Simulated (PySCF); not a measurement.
**Fine-structure interval of Rf(85+) by level of theory**

Rf(85+) [Ar] 3d1 [3d3/2^1, M_J = 3/2] → Rf(85+) [Ar] 3d1 [3d5/2^1, M_J = 5/2], as a difference of total energies. Computed with PySCF 2.14 in an even-tempered Gaussian basis (14 s from 37 bohr⁻², ratio 2.8; 13 p from 48 bohr⁻², ratio 2.8; 8 d from 48 bohr⁻², ratio 2.8; 3 f from 150 bohr⁻², ratio 3), with the two-component X2C-1e Hamiltonian. Correlated levels: [Ne] frozen; the 64 highest virtual spinors dropped. "Screened" scales the spin-orbit matrix elements by Boettger's factors to mimic the two-electron term; Breit and QED terms are absent.

```
                    method  fine-structure interval (cm⁻¹)
 GHF (screened spin-orbit)                         3035500
GMP2 (screened spin-orbit)                         3037200
     GHF (bare spin-orbit)                         3365700
```
